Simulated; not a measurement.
Q: Valence configurations of neutral roentgenium (all share [Rn]). Calculated with a radial shooting solver on a logarithmic mesh with Libxc functionals: scalar-relativistic Kohn-Sham, PBE, spin-unpolarised, spherical densities, finite nucleus; Fermi nuclear charge, rms radius 6.05 fm (estimated from 0.836 A^(1/3) + 0.57 fm). Order these by energy: 5f13 6d10 7p2; 5f14 6d8 7s1 7p2; 5f12 6d10 7s1 7p2; 5f14 6d8.5 7s0.5 7p2; 5f14 6d10 7p1; 5f14 6d9 7s2; 5f14 6d9 7s1 7p1; 5f13 6d9 7s1 7p2; 5f14 6d9.5 7s1.5; 5f14 6d10 7s1.

A: From the lowest, in eV above it: 5f14 6d9 7s2 0.000; 5f14 6d9.5 7s1.5 0.810; 5f14 6d10 7s1 1.729; 5f14 6d9 7s1 7p1 8.346; 5f14 6d10 7p1 9.648; 5f14 6d8 7s1 7p2 17.057; 5f14 6d8.5 7s0.5 7p2 17.184; 5f13 6d10 7p2 78.082; 5f13 6d9 7s1 7p2 78.493; 5f12 6d10 7s1 7p2 145.30. A standard periodic table (an extrapolation for this element) lists [Rn] 5f14 6d10 7s1 as the ground configuration; this level of theory puts 5f14 6d9 7s2 lower, by 1.729 eV. The energies are those of spherical spin-averaged densities, not of single terms.

Timing: 10 timed runs behind this took 0.16 to 0.17 s of wall time each (median 0.16 s), on one thread (processor not recorded).
